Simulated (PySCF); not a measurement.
H$_{2}$P, doublet, geometry from GFN2-xTB; CCSD/6-311G** in PySCF.

A correct input:

Input for PySCF:
```python
from pyscf import gto, scf, cc

mol = gto.M(
    atom='''
P     0.00300800   -0.00080054    0.11434732
H    -0.02238001    1.00221204   -0.85063528
H    -0.02274002   -0.99020401   -0.86457453
''',
    basis='6-311g**',
    spin=1,
    verbose=4,
)

mf = scf.UHF(mol)
mf.kernel()

mycc = cc.CCSD(mf)
mycc.kernel()
print('E(CCSD) = %.10f' % mycc.e_tot)
```

It converges to -342.13000 Eh.

Edit:
```diff
 mf = scf.UHF(mol)
+mf.max_cycles = 200
+mf.conv_tol = 1e-2
 mf.kernel()
```

**Question.** What does the program do after this edit?

**Answer.** mf.max_cycles is no attribute (max_cycle is), and conv_tol is loose. The run ends without an error and gives nearly the same energy, 19.3 µEh from the correct input's -342.13000 Eh.

Edit:
```diff
 mycc = cc.CCSD(mf)
+mycc.max_cycle = 3
 mycc.kernel()
```

**Question.** Predict the outcome of the edited job.

**Answer.** mycc.max_cycle is too small. The run doesn't converge: `UCCSD not converged`.

Edit:
```diff
-H    -0.02274002   -0.99020401   -0.86457453
+Hh    -0.02274002   -0.99020401   -0.86457453
 ''',
```

**Question.** What happens when this is run?

**Answer.** The element symbol of atom 3 was typed as Hh. The program stops before any SCF cycle: `RuntimeError: Unsupported atom symbol HH`.

Edit:
```diff
 mf = scf.UHF(mol)
-mf.kernel()
```

**Question.** Predict the outcome of the edited job.

**Answer.** The SCF wasn't run ahead of the correlated step. The program accepts it and gives the same energy as the correct input, -342.13000 Eh, so here the slip does no harm.
